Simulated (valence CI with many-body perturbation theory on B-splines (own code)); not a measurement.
Results of a calculation; reference values are marked as such.
**Sensitivity of CI+MBPT for Th84+**

Method: valence CI with perturbative core correlation (CI+MBPT): four valence electrons over a frozen Dirac-Fock core [He], radial functions for each j: 6 s, 6 p, 5 d, 3 f, 1 g, with the one-electron correlation potential Σ1, the two-electron term Σ2, the three-electron term Σ3, Breit, model QED; selected CI, second order for the rest, scaled by the run's own slope (own B-spline code, finite nucleus).

No measured spectrum was set against this ion. As an estimate, large intervals hold to a few tenths of a per cent, small ones and those within an open d or f shell to about a per cent.

The reference run has the lowest level (2s^2 2p1/2^2) J=0 and an ionisation energy of 29414.3 eV. Its largest variational space holds 7317 state functions.

Levels are named by their leading jj configuration (3d3/2^4 stands for four electrons in 3d with j = 3/2), which in mixed levels can hold well under half, so a name can repeat and another be missing. Letters in brackets count levels of one name in rising energy.

Changed runs:
A. Breit term on → off; box radius (bohr) 0.68668 → 1.43
B. size limit of the variational space 10000 → 3000; second order for the rest on → off
C. QED terms on → off
D. Davidson tolerance 2e-05 → 0.03 (bad on purpose)

Excitation energies of the reference run in eV, and shifts in cm⁻¹:

| Level | Reference | A | B | C | D |
| --- | --- | --- | --- | --- | --- |
| (2s^2 2p1/2 2p3/2) J=1 | 3579.7 | +397652 | +488 | -20168 | 0 |
| (2s^2 2p1/2 2p3/2) J=2 | 3596.6 | +519997 | +707 | -20203 | 0 |
| (2s 2p1/2^2 2p3/2) J=2 | 4003.7 | +170946 | +493 | +277449 | 0 |
| (2s 2p1/2^2 2p3/2) J=1 | 4119.4 | +116250 | +664 | +278191 | 0 |
| (2s^2 2p3/2^2) J=2 | 7221.4 | +817211 | +452 | -36460 | 0 |
| (2s^2 2p3/2^2) J=0 | 7305.9 | +681247 | -0.4 | -36134 | 0 |
| (2s 2p1/2 2p3/2^2) J=2 [a] | 7549.8 | +522929 | +395 | +258163 | 0 |
| (2s 2p1/2 2p3/2^2) J=3 | 7596.3 | +719813 | +342 | +258111 | 0 |
| (2s 2p1/2 2p3/2^2) J=0 | 7689.7 | +413208 | -0.2 | +258755 | 0 |
| (2s 2p1/2 2p3/2^2) J=1 [a] | 7719.0 | +500985 | +587 | +259071 | 0 |
| (2s 2p1/2 2p3/2^2) J=2 [b] | 7724.5 | +615492 | +502 | +259035 | 0 |
| (2s 2p1/2 2p3/2^2) J=1 [b] | 7731.2 | +495686 | +656 | +258769 | 0 |
| Ionisation energy (eV) | 29414.3 | +82.2 | -0.0001 | +3.8 | 0 |

No effect on these energies: D.

Timing: 5 timed runs behind this took 2.7 to 5.3 s of wall time each (median 4.9 s), on one thread of Arm Neoverse V2. The hosts were shared, so the times are rough.
